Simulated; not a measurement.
Cf58+, 40 electrons, occupied as [Kr] 4d4.

Method: non-relativistic Kohn-Sham, PBE, spin-polarised, spherical densities, point nucleus; open shells are filled with parallel spins first (spin-orbit coupling, left out, can overturn this in heavy ions); relativity is left out, which matters for an element this heavy; computed with a radial shooting solver on a logarithmic mesh with Libxc functionals.

Energy parts (hartree):
total: -27190.1990
kinetic: 27187.8651
electron-nucleus: -59164.9601
Hartree: 5135.8273
exchange-correlation: -348.9313

Orbitals (lengths in bohr, moments of r in powers of bohr; <r^-3> diverges for s and p1/2; r(max) is where P^2 peaks):
\begin{tabular}{lrrrr}
orbital & occ. & eigenvalue (hartree) & r(max) & <r^-3> \\ \hline
1s up & 1 & -4327.980 & 0.01024 & - \\
1s down & 1 & -4327.974 & 0.01024 & - \\
2s up & 1 & -857.6776 & 0.05531 & - \\
2s down & 1 & -857.3950 & 0.05530 & - \\
2p up & 3 & -835.3881 & 0.04277 & 34310 \\
2p down & 3 & -835.1693 & 0.04276 & 34330 \\
3s up & 1 & -303.3350 & 0.1477 & - \\
3s down & 1 & -303.1720 & 0.1477 & - \\
3p up & 3 & -292.7513 & 0.1381 & 8160 \\
3p down & 3 & -292.5979 & 0.1381 & 8166 \\
3d up & 5 & -273.3752 & 0.1072 & 1491 \\
3d down & 5 & -273.1630 & 0.1073 & 1490 \\
4s up & 1 & -147.5240 & 0.3026 & - \\
4s down & 1 & -146.9650 & 0.3026 & - \\
4p up & 3 & -142.6117 & 0.2968 & 2771 \\
4p down & 3 & -142.0422 & 0.2969 & 2759 \\
4d up & 4 & -133.8834 & 0.2793 & 491.1 \\
4d down & 0 & -133.2911 & 0.2793 & 490.5 \\
\end{tabular}

The highest occupied level is 4d up at -3643.2 eV. The spin density at the nucleus is -8.11 e/bohr^3 (1s -1.69, 2s -7.43, 3s -12.33, 4s 13.34).

The calculation behind this took 0.15 s (wall time) on one thread (processor not recorded).
